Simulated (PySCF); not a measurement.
## Rn (radon, neutral) across methods

[Xe] 4f14 5d10 6s2 6p5 7s1, high-spin 3P determinant (an excited configuration). Calculation: PySCF 2.14, in aug-cc-pVTZ-DK3 (9s8p6d3f, 84 functions); the spin-free X2C one-electron Hamiltonian (Gaussian nucleus).

```json
{"method": "r2SCAN", "E (hartree)": "-23559.47", "mean ε 6p α (eV)": "-11.297", "mean ε 6p β (eV)": "-10.428", "mean ε 7s α (eV)": "-1.917", "Σ⟨r²⟩ (bohr²)": "92.11", "⟨S²⟩": "2.005"}
{"method": "LDA", "E (hartree)": "-23545.66", "mean ε 6p α (eV)": "-10.963", "mean ε 6p β (eV)": "-10.223", "mean ε 7s α (eV)": "-2.001", "Σ⟨r²⟩ (bohr²)": "91.49", "⟨S²⟩": "2.001"}
{"method": "BHandHLYP", "E (hartree)": "-23559.20", "mean ε 6p α (eV)": "-13.192", "mean ε 6p β (eV)": "-12.359", "mean ε 7s α (eV)": "-2.560", "Σ⟨r²⟩ (bohr²)": "92.06", "⟨S²⟩": "2.003"}
{"method": "PBE", "E (hartree)": "-23559.69", "mean ε 6p α (eV)": "-10.802", "mean ε 6p β (eV)": "-10.012", "mean ε 7s α (eV)": "-1.858", "Σ⟨r²⟩ (bohr²)": "91.67", "⟨S²⟩": "2.002"}
{"method": "UHF", "E (hartree)": "-23552.87499", "mean ε 6p α (eV)": "-15.159", "mean ε 6p β (eV)": "-14.020", "mean ε 7s α (eV)": "-3.212", "Σ⟨r²⟩ (bohr²)": "92.98", "⟨S²⟩": "2.008"}
{"method": "PBE0", "E (hartree)": "-23559.30", "mean ε 6p α (eV)": "-12.135", "mean ε 6p β (eV)": "-11.270", "mean ε 7s α (eV)": "-2.309", "Σ⟨r²⟩ (bohr²)": "91.72", "⟨S²⟩": "2.003"}
{"method": "PBEsol", "E (hartree)": "-23552.95", "mean ε 6p α (eV)": "-10.851", "mean ε 6p β (eV)": "-10.063", "mean ε 7s α (eV)": "-1.918", "Σ⟨r²⟩ (bohr²)": "91.59", "⟨S²⟩": "2.002"}
```

Spin-orbit coupling, absent here, splits the open shell strongly. The outer electron is Rydberg-like, and this basis confines it to a smaller radius and binds it less than a complete one would.
